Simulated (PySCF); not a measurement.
**Telling isomers of C₉H₈ apart by NMR**

One computed conformer, isolated molecule, fast rotation and ring inversion assumed for equivalent nuclei, no relativistic terms. Geometry: GFN2-xTB; GIAO PBE0/pcSseg-1 shieldings; PySCF 2.14.

Shifts are taken against calculated references (same method and geometry level): TMS for ¹H (σ = 31.72 ppm), ¹³C (σ = 186.93 ppm). Where no couplings were computed, multiplicities follow the n + 1 count of equivalent neighbours, and m marks all less simple cases (inequivalent or close neighbours, rings, F or P nearby). Shifts are as computed. Against solution values, carbons near 30 ppm lie about +3 ppm off and those near 130 ppm about +5 ppm. Of 1211 compounds with measured shifts, 218 miss one by over three times the rms of a fit or turn the order of signals round; such compounds aren't used in these exercises.

(1) Tabulate the signals of `C#CC1C=CC=CC=C1`, `C#C/C(C)=C(/C#C)C=C`, `C#C[C@]12C=C[C@]3(C)[C@H]1[C@@H]32` and their relative energies.

(2) What is the quickest way to tell C#CC1C=CC=CC=C1 from C#C[C@]12C=C[C@]3(C)[C@H]1[C@@H]32?

(3) What is the quickest way to tell C#C/C(C)=C(/C#C)C=C from C#C[C@]12C=C[C@]3(C)[C@H]1[C@@H]32?

(4) What is the quickest way to tell C#CC1C=CC=CC=C1 from C#C/C(C)=C(/C#C)C=C?

Answers

(1) 
```json
{"SMILES": "C#CC1C=CC=CC=C1", "carbon types": "1×C 8×CH", "δC": "137.5, 130.1, 127.5, 91.9, 74.9, 33.8", "δH": "7.14 (m, 2H), 6.57 (m, 2H), 5.38 (m, 2H), 1.81 (m, 1H), 1.59 (d, 1H)", "E rel. (kcal/mol)": "0.0"}
{"SMILES": "C#C/C(C)=C(/C#C)C=C", "carbon types": "4×C 3×CH 1×CH2 1×CH3", "δC": "142.1, 136.1, 135.3, 127.0, 102.8, 100.8, 86.9, 83.4, 25.6", "δH": "7.41 (m, 1H), 6.21 (m, 1H), 5.75 (m, 1H), 3.63 (s, 1H), 3.44 (s, 1H), 2.41 (s, 3H)", "E rel. (kcal/mol)": "32.6"}
{"SMILES": "C#C[C@]12C=C[C@]3(C)[C@H]1[C@@H]32", "carbon types": "3×C 5×CH 1×CH3", "δC": "146.0, 143.3, 85.5, 73.6, 65.7, 46.0, 36.9, 14.4", "δH": "6.22 (d, 1H), 5.96 (d, 1H), 4.20 (s, 2H), 1.35 (s, 1H), 1.20 (s, 3H)", "E rel. (kcal/mol)": "32.9"}
```

Energies are electronic energies at PBE0/pcSseg-1 on these geometries, without zero-point or thermal terms, each for the one conformer computed, which needn't be the lowest.

(2) Count the carbon signals: 6 against 8. The first has an allylic sp3 CH at 33.8 ppm, the second a methyl carbon (CH3) at 14.4 ppm. Their most deshielded carbons lie at 137.5 and 146.0 ppm. In the proton spectra the most deshielded non-exchanging signals are 7.14 (m, 2H) and 6.22 (d, 1H).

(3) Count the carbon signals: 9 against 8. The first has a terminal =CH2 carbon at 127.0 ppm, the second a three-membered-ring carbon (C) at 36.9 ppm. Their most deshielded carbons lie at 142.1 and 146.0 ppm. In the proton spectra the most deshielded non-exchanging signals are 7.41 (m, 1H) and 6.22 (d, 1H).

(4) Count the carbon signals: 6 against 9. The first has an allylic sp3 CH at 33.8 ppm, the second a terminal =CH2 carbon at 127.0 ppm. Their most deshielded carbons lie at 137.5 and 142.1 ppm.

Timing: 3 timed runs behind this (PBE0/pcSseg-1 NMR shielding; inputs of 17 atoms) took 25 to 30 s of wall time each, on one thread of Arm Neoverse V2 (where recorded). Some hosts were shared, so the times are rough.
